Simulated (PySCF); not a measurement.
Excitations are Tamm–Dancoff values on a coarser integration grid. The basis has no diffuse functions, so Rydberg states are missing or too high.

Cartesian coordinates (Å):
```xyz
7

C      0.4675     0.7087    -0.3658
Si     2.0691    -0.1371    -0.0171
Si    -1.0156    -0.0528     0.0467
H      0.4534     1.6167    -0.9613
H      1.4491    -1.2541     0.8309
H     -2.3590     0.3858    -0.4081
H     -1.0645    -1.2672     0.8746
```
Charge 0, multiplicity 1.

Task: Estimate the T1 excitation (TDA), dipole moment, brightest of the four lowest singlets (TDA), S1 oscillator strength, total energy, vertical ionisation energy (Delta-SCF), S1–T1 gap (TDA) and HOMO–LUMO gap that PySCF with PBE-D3(BJ)/def2-TZVP // B3LYP-D3(BJ)/def2-TZVP returns for this input.

Result: 
| Item | Result |
|---|---|
| T1 excitation (TDA) | 1.19 eV |
| dipole moment | 2.87 D |
| brightest of the four lowest singlets (TDA) | 4.17 eV |
| S1 oscillator strength | 0.009 |
| total energy | -619.0714 Ha |
| vertical ionisation energy (Delta-SCF) | 7.89 eV |
| S1–T1 gap (TDA) | 0.68 eV |
| HOMO–LUMO gap | 1.57 eV |
